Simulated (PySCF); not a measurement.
CH4BClO2, SMILES ClB(OC)O. Atoms are numbered in the order given.

```xyz
9

B      0.0765     0.1869     0.0630
Cl    -0.2037    -0.3431     1.7384
O      0.5989     1.4116    -0.1882
H      0.7776     1.9109     0.6139
O     -0.2485    -0.6661    -0.9187
C     -0.0698    -0.3538    -2.2799
H      0.6482    -1.0607    -2.7232
H     -1.0318    -0.4654    -2.8024
H      0.3016     0.6719    -2.4221
```

The structure is a stationary point at PBE0-D3(BJ)/def2-SVP. The values are those of a single conformer.

Computed with PySCF with B3LYP/def2-TZVP.

Atomic charges (e):

| atom | Löwdin | IAO | Mulliken | meta-Löwdin |
|---|---|---|---|---|
| B1 | -1.31 | 0.48 | 0.33 | 0.44 |
| Cl2 | 0.51 | ___ | -0.20 | -0.14 |
| O3 | 0.19 | -0.57 | -0.41 | -0.52 |
| H4 | 0.21 | 0.39 | 0.33 | 0.37 |
| O5 | 0.35 | ___ | -0.26 | -0.37 |
| C6 | -0.29 | -0.19 | -0.15 | -0.11 |
| H7 | 0.11 | ___ | 0.12 | 0.12 |
| H8 | 0.11 | ___ | 0.12 | 0.12 |
| H9 | 0.12 | ___ | 0.12 | 0.11 |

Fill in the missing entries. (The exact figures need the calculation; the answer reports its results.)


- Cl2, IAO: -0.14
- O5, IAO: -0.40
- H7, IAO: 0.15
- H8, IAO: 0.15
- H9, IAO: 0.14

Computed Mayer and Wiberg (Löwdin basis) orders of the bonds:
| bond | Mayer | Wiberg |
|---|---|---|
| B1–Cl2 | 1.20 | 2.05 |
| B1–O3 | 1.32 | 2.01 |
| O3–H4 | 0.87 | 0.94 |
| B1–O5 | 1.33 | 1.92 |
| O5–C6 | 0.88 | 1.39 |
| C6–H7 | 0.97 | 0.94 |
| C6–H8 | 0.97 | 0.94 |
| C6–H9 | 0.97 | 0.92 |
